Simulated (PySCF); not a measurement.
Mean polarisability (bohr³) of eight silicon and germanium compounds: PBE beside r2SCAN, computed with PySCF for isolated molecules in the bases named; differences from unrounded values. The eight are the first of their class met in an unordered collection, after screening for sound electronic states; none was chosen by its value. Each molecule has one DFT geometry for both levels.

```json
[
 {"molecule": "Si(H)2(OMe)(PH2) (CH7OPSi), SMILES CO[SiH2]P", "basis": "def2-TZVP", "r2SCAN": "69.8", "PBE": "71.7", "difference": "1.9"},
 {"molecule": "Si(CF3)(Cl)2(H) (CHCl2F3Si), SMILES FC(F)(F)[SiH](Cl)Cl", "basis": "def2-TZVP", "r2SCAN": "60.4", "PBE": "…", "difference": "…"},
 {"molecule": "C₂H₁₀O₂Si₂, SMILES [SiH3][SiH](CO)CO", "basis": "def2-TZVP", "r2SCAN": "92.0", "PBE": "94.9", "difference": "2.9"},
 {"molecule": "C3H8FNSi, SMILES C/C=N/[C@H](F)[SiH3]", "basis": "def2-TZVP", "r2SCAN": "75.7", "PBE": "77.9", "difference": "2.2"},
 {"molecule": "C3H6N2Si, SMILES N#CC/C=N/[SiH3]", "basis": "def2-TZVP", "r2SCAN": "74.8", "PBE": "…", "difference": "…"},
 {"molecule": "C₂H₅FO₂Si, SMILES C[Si@H](F)C(=O)O", "basis": "def2-TZVP", "r2SCAN": "55.9", "PBE": "…", "difference": "…"},
 {"molecule": "H₆OSeSi₂, SMILES [SiH3][Se]O[SiH3]", "basis": "def2-TZVP", "r2SCAN": "83.9", "PBE": "86.7", "difference": "2.8"},
 {"molecule": "ClH6NSSi2, SMILES N[SiH2]S[SiH2]Cl", "basis": "def2-TZVP", "r2SCAN": "89.8", "PBE": "92.7", "difference": "2.9"}
]
```

Question: Fill in the missing entries. (Estimate from the structure and the level; the computed values follow.)

Answer: 
- C₂H₅FO₂Si, SMILES C[Si@H](F)C(=O)O, PBE: 58.0
- C₂H₅FO₂Si, SMILES C[Si@H](F)C(=O)O, difference: 2.1
- C3H6N2Si, SMILES N#CC/C=N/[SiH3], PBE: 76.9
- C3H6N2Si, SMILES N#CC/C=N/[SiH3], difference: 2.1
- Si(CF3)(Cl)2(H) (CHCl2F3Si), SMILES FC(F)(F)[SiH](Cl)Cl, PBE: 62.4
- Si(CF3)(Cl)2(H) (CHCl2F3Si), SMILES FC(F)(F)[SiH](Cl)Cl, difference: 2.1

PBE lies below r2SCAN in 0 and above it in 8 of the eight; the mean signed difference is 2.4 and the largest 2.9 bohr³.
